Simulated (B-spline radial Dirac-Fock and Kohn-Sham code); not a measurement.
Method: multi-electron Dirac-Fock with separately optimised hole states, Breit and Lamb-shift corrections added in first order. Computed with a radial atomic solver. Free neutral atoms.

Q: Order these X-ray lines by photon energy, lowest first.
A. At Kβ1
B. Ac Kα1
C. Po Kα1
D. Bi Kβ1
E. Pu Kβ2'
F. Cm Kα1

A: C (79284.7 eV), D (87338.6 eV), B (90881.4 eV), A (92303.1 eV), F (109259.8 eV), E (120650.8 eV).
